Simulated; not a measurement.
The gradient vanishes at this geometry of AlI3, reached from a start meant as AlI3.

```xyz
4

Al     0.8206     1.7955    -0.6235
I     -3.0087    -1.3056    -0.4908
I     -0.3669    -0.7536     0.2529
I      2.5549     0.2638     0.8615
```
Charge 0, spin multiplicity 1.

Task: Is this stationary point a minimum or a saddle point for PBE/def2-TZVP with def2 ECPs, restricted? Give the evidence from the Hessian.

Result: Minimum. Vibrational wavenumbers (cm⁻¹): 44, 50, 86, 142, 168, 248. Another start of this set ends 2.83 eV lower at this level (the intended structure, SMILES [I][Al]([I])[I]; D3h).
